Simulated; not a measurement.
Geometry optimisation, DFT PBE, scalar-relativistic, plane waves, PAW.

Input:

```yaml
crystal:
  lattice:
    - [7.5, 0.0, 0.0]
    - [-3.75, 6.495191, 0.0]
    - [0.0, 0.0, 13.9]
  atoms:
    - { symbol: Pt, position: [0.0, 0.0, 0.17625899] }
    - { symbol: Se, position: [0.33333333, 0.16666665, 0.28057554] }
    - { symbol: Se, position: [0.16666665, 0.33333331, 0.07194245] }
    - { symbol: Pt, position: [-2.0e-08, 0.49999996, 0.17625899] }
    - { symbol: Se, position: [0.33333331, 0.66666662, 0.28057554] }
    - { symbol: Se, position: [0.16666664, 0.83333327, 0.07194245] }
    - { symbol: Pt, position: [0.5, 0.0, 0.17625899] }
    - { symbol: Se, position: [0.83333333, 0.16666665, 0.28057554] }
    - { symbol: Se, position: [0.66666665, 0.33333331, 0.07194245] }
    - { symbol: Pt, position: [0.49999998, 0.49999996, 0.17625899] }
    - { symbol: Se, position: [0.83333331, 0.66666662, 0.28057554] }
    - { symbol: Se, position: [0.66666664, 0.83333327, 0.07194245] }
    - { symbol: S, position: [0.33333333, 0.16666665, 0.44604317] }
    - { symbol: H, position: [0.16666667, -0.16666665, 0.25827338] }
    - { symbol: H, position: [0.52121855, 0.32881092, 0.47482014] }
basis:
  ecutwfc: 420.0
kpoints:
  mp_grid: { grid: [2, 2, 1] }
hamiltonian:
  xc: pbe
scf:
  occupations: { method: gaussian, width: 0.05 }
  lower_state_search: "off"
relax:
  f_tol: 0.03
  max_steps: 60
  adjacent_minimum: "off"
```

Command:

```bash
$ dft run input.yaml --threads 2 --pin off --max-ram 5120MiB --backend cpu --events-out ev --progress --plain --runs-dir out
```

Question: Where does it end, and by what steps?

Answer: It converged. The force dipped under the threshold on the way, but the program's further checks kept it going. Limits of this set-up: coarse k mesh, slab without dipole correction, no dispersion correction for a molecule that may bind weakly. After 35 steps the energy has fallen by 3.994 eV; H14 moved furthest, 2.69 Å. Parted: Se2–S13 (2.30 → 4.08 Å). Joined: S13–H14 (3.39 → 1.36 Å).

```csv
step,energy less start (eV),largest force component (eV/Å),accepted
0,0.0000,1.395,yes
2,-1.0784,0.765,yes
4,-1.5892,0.505,yes
6,-1.9685,0.581,yes
8,-2.2107,0.210,yes
10,-2.2541,0.107,yes
12,-2.2616,0.071,yes
14,-2.2645,0.063,yes
16,-2.2722,0.185,yes
18,-2.2995,0.320,yes
20,-2.3754,0.386,yes
22,-2.5995,0.612,yes
24,-3.3328,1.381,yes
26,-3.8123,0.406,yes
28,-3.9532,0.284,yes
30,-3.9893,0.062,yes
32,-3.9934,0.020,yes
34,-3.9940,0.030,yes
35,-3.9941,0.020,yes
```

```xyz
15
Lattice="7.5000 0.0000 0.0000 -3.7500 6.4952 0.0000 0.0000 0.0000 13.9000" Properties=species:S:1:pos:R:3
Pt -0.042 0.327 2.147
Se 1.834 1.419 3.447
Se -0.049 2.485 0.825
Pt -1.918 3.574 2.142
Se -0.035 4.653 3.441
Se -1.918 5.741 0.836
Pt 3.709 0.328 2.142
Se 5.583 1.410 3.454
Se 3.714 2.489 0.829
Pt 1.835 3.575 2.124
Se 3.701 4.652 3.448
Se 1.836 5.751 0.823
S 1.728 -0.768 6.884
H 2.700 -1.342 6.133
H 2.499 0.319 7.117
```

Time of the run: 5 min on 2 threads of Arm Neoverse V1, with other jobs on the host, peak memory 1.3 GiB.
